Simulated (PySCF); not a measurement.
C2H2, charge -1, doublet, at a GFN2-xTB geometry (a state made from the parent by changing its charge; the spin is typed, not shown lowest); HF/6-31G, IEF-PCM(water) in PySCF.

Starting point, a job that works:

PySCF was given this input:
```python
from pyscf import gto, scf, solvent

mol = gto.Mole()
mol.atom = '''
    C    -0.55737955    0.14731545   -0.28782573
    C     0.63407151   -0.02825328    0.11123191
    H    -1.60380249   -0.15475819    0.06967351
    H     1.14365078   -0.55961485    0.98988941
'''
mol.basis = '6-31g'
mol.charge = -1
mol.spin = 1
mol.verbose = 3
mol.build()

mf = scf.UHF(mol)
mf = mf.PCM()
mf.with_solvent.method = 'IEF-PCM'
mf.with_solvent.eps = 78.3553
mf.kernel()
```

It converges to -76.78399 Eh.

Edit:
```diff
 mf = scf.UHF(mol)
-mf = mf.PCM()
-mf.with_solvent.method = 'IEF-PCM'
-mf.with_solvent.eps = 78.3553
+mf.PCM()
 mf.kernel()
```

Question: Predict the outcome of the edited job.

Answer: mf.PCM() returns a new object, which wasn't kept. The run ends without an error, but with the wrong result: -76.67086 Eh against -76.78399 Eh for the correct input (71.0 kcal/mol).

Edit:
```diff
 mf = mf.PCM()
-mf.with_solvent.method = 'IEF-PCM'
+mf.with_solvent.method = 'IEFPCM-SMD'
 mf.with_solvent.eps = 78.3553
```

Question: What happens when this is run?

Answer: The model's name is misspelt. The run stops with an error: `RuntimeError: Unknown implicit solvent model: IEFPCM-SMD`.
